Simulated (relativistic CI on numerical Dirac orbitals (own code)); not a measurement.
Forbidden lines of Mc⁶⁶⁺

Calculated at this level of theory: Dirac-Coulomb-Breit CI, orbitals from a KLI potential per configuration, QED by a radiative potential, unscaled Slater integrals (own radial code, finite nucleus).

Configuration list (outside the closed core [Ar] 3d10): 4s²4p⁶4d¹⁰4f³, 4s²4p⁶4d⁹4f⁴, 4s²4p⁶4d¹⁰4f²5s, 4s²4p⁵4d¹⁰4f⁴, 4s²4p⁶4d¹⁰4f5s², 4s²4p⁶4d¹⁰4f²5p, 4s²4p⁶4d⁹4f³5s, 4s4p⁶4d¹⁰4f⁴, 4s²4p⁶4d¹⁰4f5s5p, 4s²4p⁶4d¹⁰4f²5d, 4s²4p⁶4d⁹4f²5s², 4s²4p⁶4d¹⁰4f²6s, 4s4p⁶4d¹⁰4f²5s². Levels of other configurations are missing.

```
λ vac (nm)                       Lower                       Upper  Type   A (s⁻¹)  log gf
    17.025    4s²4p⁶4d¹⁰4f³ ⁴I°9/2 [1]   4s²4p⁶4d¹⁰4f³ ²H°9/2 [16]    M1  1.52e+04   -6.18
    17.239    4s²4p⁶4d¹⁰4f³ ²F°5/2 [3]   4s²4p⁶4d¹⁰4f³ ²F°7/2 [17]    M1  1.04e+05   -5.43
    18.263    4s²4p⁶4d¹⁰4f³ ⁴I°9/2 [1]  4s²4p⁶4d¹⁰4f³ ²I°11/2 [15]    M1  3.80e+04   -5.64
    18.767   4s²4p⁶4d¹⁰4f³ ⁴I°11/2 [4]   4s²4p⁶4d¹⁰4f³ ⁴G°9/2 [25]    M1  9.42e+04   -5.30
    20.504   4s²4p⁶4d¹⁰4f³ ⁴I°11/2 [4]  4s²4p⁶4d¹⁰4f³ ²H°11/2 [21]    M1  2.70e+05   -4.69
    20.902    4s²4p⁶4d¹⁰4f³ ⁴I°9/2 [1]    4s²4p⁶4d¹⁰4f³ ²G°7/2 [8]    M1  2.36e+05   -4.91
    21.040   4s²4p⁶4d¹⁰4f³ ⁴I°11/2 [4]   4s²4p⁶4d¹⁰4f³ ²H°9/2 [19]    M1  2.08e+05   -4.86
    21.953    4s²4p⁶4d¹⁰4f³ ²D°3/2 [2]   4s²4p⁶4d¹⁰4f³ ⁴D°1/2 [13]    M1  7.38e+05   -4.97
    21.988    4s²4p⁶4d¹⁰4f³ ²D°3/2 [2]   4s²4p⁶4d¹⁰4f³ ⁴D°5/2 [12]    M1  4.15e+05   -4.74
    22.149    4s²4p⁶4d¹⁰4f³ ⁴F°5/2 [7]   4s²4p⁶4d¹⁰4f³ ²D°5/2 [24]    M1  1.48e+05   -5.18
    22.288    4s²4p⁶4d¹⁰4f³ ²G°7/2 [8]   4s²4p⁶4d¹⁰4f³ ⁴G°9/2 [25]    M1  1.64e+05   -4.91
    22.290    4s²4p⁶4d¹⁰4f³ ²G°7/2 [8]   4s²4p⁶4d¹⁰4f³ ²D°5/2 [24]    M1  3.49e+05   -4.81
    22.341    4s²4p⁶4d¹⁰4f³ ⁴F°3/2 [9]   4s²4p⁶4d¹⁰4f³ ²D°5/2 [24]    M1  4.14e+05   -4.73
    22.529    4s²4p⁶4d¹⁰4f³ ²G°9/2 [5]  4s²4p⁶4d¹⁰4f³ ²H°11/2 [21]    M1  7.76e+05   -4.15
    22.827    4s²4p⁶4d¹⁰4f³ ⁴I°9/2 [1]    4s²4p⁶4d¹⁰4f³ ²G°9/2 [5]    M1  9.65e+05   -4.12
    23.178    4s²4p⁶4d¹⁰4f³ ²G°9/2 [5]   4s²4p⁶4d¹⁰4f³ ²H°9/2 [19]    M1  1.42e+06   -3.94
    23.457   4s²4p⁶4d¹⁰4f³ ⁴I°11/2 [4]  4s²4p⁶4d¹⁰4f³ ⁴I°13/2 [18]    M1  2.36e+06   -3.57
    23.554    4s²4p⁶4d¹⁰4f³ ⁴F°5/2 [7]   4s²4p⁶4d¹⁰4f³ ⁴S°3/2 [23]    M1  2.26e+05   -5.12
    23.771    4s²4p⁶4d¹⁰4f³ ⁴F°3/2 [9]   4s²4p⁶4d¹⁰4f³ ⁴S°3/2 [23]    M1  1.60e+06   -4.27
    24.336    4s²4p⁶4d¹⁰4f³ ⁴F°5/2 [7]   4s²4p⁶4d¹⁰4f³ ⁴F°7/2 [22]    M1  1.33e+06   -4.03
    24.389   4s²4p⁶4d¹⁰4f³ ²K°13/2 [6]  4s²4p⁶4d¹⁰4f³ ²H°11/2 [21]    M1  8.18e+04   -5.06
    24.480   4s²4p⁶4d¹⁰4f³ ²K°13/2 [6]  4s²4p⁶4d¹⁰4f³ ⁴I°15/2 [20]    M1  6.24e+05   -4.05
    24.506    4s²4p⁶4d¹⁰4f³ ²G°7/2 [8]   4s²4p⁶4d¹⁰4f³ ⁴F°7/2 [22]    M1  4.54e+05   -4.49
    24.785   4s²4p⁶4d¹⁰4f³ ⁴G°7/2 [11]   4s²4p⁶4d¹⁰4f³ ⁴G°9/2 [25]    M1  1.36e+06   -3.90
    24.787   4s²4p⁶4d¹⁰4f³ ⁴G°7/2 [11]   4s²4p⁶4d¹⁰4f³ ²D°5/2 [24]    M1  1.86e+05   -4.99
    24.835  4s²4p⁶4d¹⁰4f³ ²I°11/2 [15]  4s²4p⁶4d¹⁰4f³ ²I°11/2 [26]    M1  6.80e+05   -4.12
    25.236    4s²4p⁶4d¹⁰4f³ ²F°5/2 [3]   4s²4p⁶4d¹⁰4f³ ⁴D°3/2 [14]    M1  3.75e+05   -4.84
    25.323    4s²4p⁶4d¹⁰4f³ ²F°5/2 [3]   4s²4p⁶4d¹⁰4f³ ⁴D°5/2 [12]    M1  6.63e+05   -4.42
    25.365    4s²4p⁶4d¹⁰4f³ ⁴I°9/2 [1]   4s²4p⁶4d¹⁰4f³ ⁴I°11/2 [4]    M1  1.68e+06   -3.71
    25.569    4s²4p⁶4d¹⁰4f³ ²G°7/2 [8]   4s²4p⁶4d¹⁰4f³ ²H°9/2 [19]    M1  4.74e+05   -4.33
    25.739    4s²4p⁶4d¹⁰4f³ ²D°3/2 [2]    4s²4p⁶4d¹⁰4f³ ⁴F°3/2 [9]    M1  8.39e+05   -4.48
    25.999    4s²4p⁶4d¹⁰4f³ ²D°3/2 [2]    4s²4p⁶4d¹⁰4f³ ⁴F°5/2 [7]    M1  8.56e+05   -4.28
    26.319   4s²4p⁶4d¹⁰4f³ ⁴D°3/2 [14]   4s²4p⁶4d¹⁰4f³ ²D°5/2 [24]    M1  1.22e+05   -5.12
    26.826    4s²4p⁶4d¹⁰4f³ ²F°5/2 [3]   4s²4p⁶4d¹⁰4f³ ⁴G°7/2 [11]    M1  1.15e+06   -4.00
    27.056  4s²4p⁶4d¹⁰4f³ ²L°15/2 [10]  4s²4p⁶4d¹⁰4f³ ⁴I°15/2 [20]    M1  5.70e+05   -4.00
    27.558   4s²4p⁶4d¹⁰4f³ ⁴G°7/2 [11]   4s²4p⁶4d¹⁰4f³ ⁴F°7/2 [22]    M1  1.53e+05   -4.86
    27.561   4s²4p⁶4d¹⁰4f³ ²H°9/2 [16]  4s²4p⁶4d¹⁰4f³ ²I°11/2 [26]    M1  2.37e+05   -4.49
    28.217   4s²4p⁶4d¹⁰4f³ ⁴D°5/2 [12]   4s²4p⁶4d¹⁰4f³ ⁴S°3/2 [23]    M1  1.17e+05   -5.25
    28.685   4s²4p⁶4d¹⁰4f³ ²K°13/2 [6]  4s²4p⁶4d¹⁰4f³ ⁴I°13/2 [18]    M1  2.39e+05   -4.38
    29.438   4s²4p⁶4d¹⁰4f³ ²H°9/2 [16]   4s²4p⁶4d¹⁰4f³ ⁴G°9/2 [25]    M1  3.10e+05   -4.39
    29.905  4s²4p⁶4d¹⁰4f³ ²I°11/2 [15]  4s²4p⁶4d¹⁰4f³ ²H°11/2 [21]    M1  7.01e+04   -4.95
    30.431    4s²4p⁶4d¹⁰4f³ ²F°5/2 [3]    4s²4p⁶4d¹⁰4f³ ⁴F°3/2 [9]    M1  6.08e+04   -5.47
    30.526    4s²4p⁶4d¹⁰4f³ ²F°5/2 [3]    4s²4p⁶4d¹⁰4f³ ²G°7/2 [8]    M1  3.24e+04   -5.44
    30.795    4s²4p⁶4d¹⁰4f³ ²F°5/2 [3]    4s²4p⁶4d¹⁰4f³ ⁴F°5/2 [7]    M1  9.44e+04   -5.09
    54.001   4s²4p⁶4d¹⁰4f³ ⁴D°5/2 [12]   4s²4p⁶4d¹⁰4f³ ²F°7/2 [17]    M1  2.35e+04   -5.09
```

Terms are leading LS components. Brackets give the number of a level in order of energy, since labels repeat. The list gives strong lines, with weight on those to low levels, among the lowest 200 of 2977 levels, so that lines to higher ones, which can be the strongest, are missing. Levels whose partners in the same complex of configurations lie outside the list can be far off, and so can their lines. Rates are taken at the computed energies, electric ones in the length gauge.

At this charge energies of transitions that change n are usually good to better than 1 %, and those within a shell (Δn = 0) to a few per cent.

LS names give the leading component of a level, which can be under half, so a name can repeat, a term be missing and a line seem to break the LS rules.

Timing: the calculation behind this took 3.2 s of wall time on one thread (processor not recorded).
